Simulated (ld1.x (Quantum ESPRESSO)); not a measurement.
# PBE TM dataset for zinc, fully relativistic all-electron reference.

| Property | Result |
| --- | --- |
| Element | zinc (Zn) |
| Generator | ld1.x (Quantum ESPRESSO) 7.5 |
| Type | norm-conserving Troullier–Martins (Kleinman–Bylander form) |
| Functional | PBE |
| Relativity | fully relativistic |
| Frozen core | [Ne] |
| Valence charge | 20 |
| Reference configuration | 3s2 3p6 3d10 4s2 4p0 |
| Partial waves | 3s (bound): rc 1.10 bohr; 3p (bound): rc 0.95 bohr; 3d (bound): rc 0.65 bohr |
| Local potential | all-electron potential smoothed inside 0.60 bohr (lloc = -1) |
| Core correction | a·sin(br)/r model core, default radius (core density twice the valence density) |

Open shells are filled in proportion to 2j + 1 (rel_dist='average').

Occupied shells without a wave of their own: 4s. They enter only through the test configuration that unscreens the potential, and ld1.x also counts them in the model core charge.

All-electron outer shells of the reference configuration (PBE, scalar-relativistic, ld1.x):

```csv
shell,level (eV),outermost node (bohr),outermost maximum (bohr)
2s,-1158.33,0.07,0.19
2p,-1004.03,–,0.15
3s,-129.23,0.28,0.59
3p,-83.40,0.25,0.59
3d,-10.14,–,0.57
4s,-5.98,0.85,2.09
4p,-1.12,0.92,3.08
```

What the tests gave:

```
Largest excitation error : -9059 meV (all-electron minus pseudo) for 3s2 3p6 3d9 4s0 4p0, out of 7 test configurations
```

A Bessel basis up to 400 Ry misses an occupied level by 0.05 Ry, so cutoffs and ghosts were not judged. The potential misses its own reference levels by up to 1.5 eV, so it is not fit for use. ld1.x takes every shell without a wave as core, so the model core holds the 4s electrons as well and exchange and correlation see them twice. This cancels in the reference configuration, but the file is broken for other ones, and its errors say nothing about a proper core correction.

Generation and tests took about 4.7 s on one core of a shared server CPU.
